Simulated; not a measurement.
Au, configuration [Xe] 4f14 5d9.5 6s1.5 (fractional occupations, a model configuration). Calculated with a radial shooting solver on a logarithmic mesh with Libxc functionals: Dirac Kohn-Sham, exchange-only LDA, spin-unpolarised, spherical densities, finite nucleus; open shells fill j = l - 1/2 first; Fermi nuclear charge, rms radius 5.4371 fm.

X-ray form factor f0, the Fourier transform of the density (f0(0) = 79):

sin(theta)/lambda (1/angstrom),f0 (electrons)
0.05,77.893
0.1,75.000
0.15,71.174
0.2,67.084
0.25,63.079
0.3,59.303
0.4,52.592
0.5,46.954
0.6,42.198
0.8,34.524
1,28.498
1.25,22.824
1.5,18.981
2,14.776

Time and hardware: the calculation behind this needed 0.25 s of wall time on one thread of Arm Neoverse N1. The host was shared with other jobs, which can slow a run.
